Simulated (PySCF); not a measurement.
A PySCF script (with the pyscf-properties extension) for the NMR shieldings of SMILES O=CCS[SiH2]c1cccs1, C6H8OS2Si, on a GFN2-xTB geometry:

```python
import basis_set_exchange as bse
import numpy as np
from pyscf import gto, dft
from pyscf.prop import nmr

atoms = """
O    -3.326750   -1.408615   -0.310538
C    -3.485001   -0.311969    0.159110
C    -3.018839    0.943886   -0.488043
S    -1.330854    1.070218    0.205065
Si   -0.450489   -0.668133   -0.747815
C     1.378334   -0.365876   -0.576830
C     2.063359    0.653129    0.020122
C     3.463724    0.509146   -0.051990
C     3.833770   -0.622624   -0.705559
S     2.478135   -1.530902   -1.241553
H    -3.906332   -0.169915    1.169805
H    -3.563167    1.829037   -0.172025
H    -2.956695    0.870706   -1.571764
H    -0.854149   -1.872518   -0.035907
H    -0.882408   -0.630369   -2.142699
H     1.564932    1.479622    0.495493
H     4.160938    1.214685    0.363260
H     4.822734   -0.983191   -0.909309
"""
names = dict.fromkeys(["O", "C", "S", "Si", "H"], "pcSseg-1")
basis = {el: gto.basis.parse(bse.get_basis(n, elements=[el], fmt="nwchem")) for el, n in names.items()}
mol = gto.M(atom=atoms, basis=basis, charge=0, verbose=0)
mf = dft.RKS(mol, xc="PBE0")
mf.grids.level = 2
mf.grids.alignment = dft.numint.BLKSIZE   # the property module wants whole blocks of grid points
mf.conv_tol = 1e-9
mf.kernel()

calc = nmr.RKS(mf)   # GIAO
C = mf.mo_coeff
Co = C[:, mf.mo_occ > 0]
resp = mf.gen_response(singlet=True, hermi=2)
def vind(x):   # induced exchange potential for any number of trial vectors
    d = np.einsum("pi,xij,qj->xpq", C, 2 * x.reshape(-1, C.shape[1], Co.shape[1]), Co, optimize=True)
    return np.einsum("xpq,pi,qj->xij", resp(d - d.transpose(0, 2, 1)), C, Co, optimize=True).ravel()
mo1, _ = nmr.rhf.solve_mo1(calc, with_cphf=vind)
sigma = calc.kernel(mo1)
for i, s in enumerate(sigma):   # ppm
    w = np.linalg.eigvalsh((s + s.T) / 2)
    print("%2d %-2s iso %8.1f  s11 %8.1f  s22 %8.1f  s33 %8.1f" % (i, mol.atom_pure_symbol(i), w.mean(), *w))
```

Question: What are the results?

Answer: 
```
 0 O  iso   -279.7  s11   -816.5  s22   -372.3  s33    349.6
 1 C  iso     -1.8  s11    -96.6  s22     -8.2  s33     99.5
 2 C  iso    147.0  s11    137.0  s22    143.3  s33    160.5
 3 S  iso    699.7  s11    532.0  s22    709.4  s33    857.6
 4 Si iso    377.3  s11    350.5  s22    358.1  s33    423.4
 5 C  iso     50.1  s11    -24.8  s22     24.3  s33    150.8
 6 C  iso     45.6  s11    -40.4  s22     32.0  s33    145.0
 7 C  iso     55.4  s11    -25.8  s22     40.8  s33    151.2
 8 C  iso     43.5  s11    -49.2  s22     37.6  s33    142.2
 9 S  iso    243.5  s11     75.0  s22    263.9  s33    391.6
10 H  iso     22.4  s11     19.5  s22     21.3  s33     26.4
11 H  iso     28.4  s11     23.6  s22     25.6  s33     36.0
12 H  iso     28.6  s11     24.2  s22     26.5  s33     35.2
13 H  iso     26.7  s11     21.7  s22     27.2  s33     31.1
14 H  iso     26.5  s11     22.0  s22     26.2  s33     31.2
15 H  iso     24.1  s11     19.0  s22     24.2  s33     29.2
16 H  iso     24.4  s11     21.0  s22     25.2  s33     27.0
17 H  iso     24.0  s11     21.1  s22     23.7  s33     27.2
```

These numbers come from an equivalent density-fitted implementation of the same equations, which agrees with the script to about 0.01 ppm for H and up to a few tenths of a ppm for heavy atoms, so last digits may differ.

Question: Turn these shieldings into chemical shifts. Referencing at the same level of theory: ¹⁷O (σ = 336.08 ppm) vs H2O; ¹³C (σ = 186.93 ppm) and ²⁹Si (σ = 349.16 ppm) and ¹H (σ = 31.72 ppm) vs TMS; CS2 for ³³S (σ = 503.73 ppm).

Answer: Averaging equivalent atoms: O 0: 615.8; C 1: 188.7; C 8: 143.4; C 6: 141.4; C 5: 136.8; C 7: 131.5; C 2: 40.0; S 9: 260; S 3: -196; Si 4: -28.2; H 10: 9.32; H 17: 7.68; H 15: 7.57; H 16: 7.32; H 13/14: 5.15; H 11/12: 3.20 ppm. Unscaled 17O shifts of doubly bonded oxygen tend to come out too high, by tens of ppm or more. Experimental scales use liquid or dissolved standards, which lie at an offset from isolated H2O (liquid H2O: subtract about 36 ppm).

Size and cost of the density-fitted run: 231 basis functions, 59 s wall time on 1 thread of an Arm Neoverse V1, shared host; peak memory 1.1 GiB.
